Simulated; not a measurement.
Reactions of CH₆NPS (`NCSP`).

Calculated with an electronic-structure code (gas phase, PBE0-D4/def2-TZVP geometries, no zero-point term in ΔE). CCSD(T)/CBS is the MP2 limit (def2-TZVPP, def2-QZVPP) plus CCSD(T) − MP2 in def2-TZVPP, frozen cores. This one scheme is used for every species, atoms too. Open shells (•) are unrestricted, without spin–orbit coupling. Spin–orbit coupling would lower the free atoms: a little for C, S. def2 core potentials past Kr. Bonds to In, Se are less sure, by a few kJ/mol each and by 10 to 20 or more in all where they break to atoms, as the def2 sets lack core-valence functions. Scalar relativity is left out up to krypton. Each species was taken in one conformer, which may not be the lowest.

Q: Order these by ΔE at CCSD(T)/CBS, lowest first. (Best estimate.)
A. `NCSP` + `[SeH][SiH2][SeH]` → `P[Se][SiH2][SeH]` + `NCS`
B. `NCSP` + `[CH3][InH][SH]` → `[CH3][InH][PH2]` + `NCSS`
C. `NCSP` + H₂ → `CSP` + NH₃
D. `NCSP` → C• + 6 H• + N• + P• + S•
E. `NCSP` + H₂O → `OCSP` + NH₃
F. `NCSP` + `OC[SiH2][SiH2]O` → `O[SiH2][SiH2]P` + `NCSCO`
G. `NCSP` + `CCN[SiH3]` → `CCN([SiH3])P` + `NCS`

A: C (-0.84 eV), F (-0.04 eV), A (+0.08 eV), E (+0.24 eV), G (+0.38 eV), B (+0.88 eV), D (+33.56 eV).

Largest T1 diagnostic: 0.013, for `[CH3][InH][PH2]`.

Wall times of runs on species here (2 to 13 atoms): CCSD(T)/def2-QZVPP single point (3 runs), 0.15 to 10 s each on 2 threads; PBE0-D4/def2-TZVP vibrational analysis (14 runs), 0.15 s to 7.7 min each on 2 to 4 threads. They ran on various AMD EPYC, Arm Neoverse and Intel Xeon processors (where recorded). Some hosts were shared with other jobs. The program was a development build.
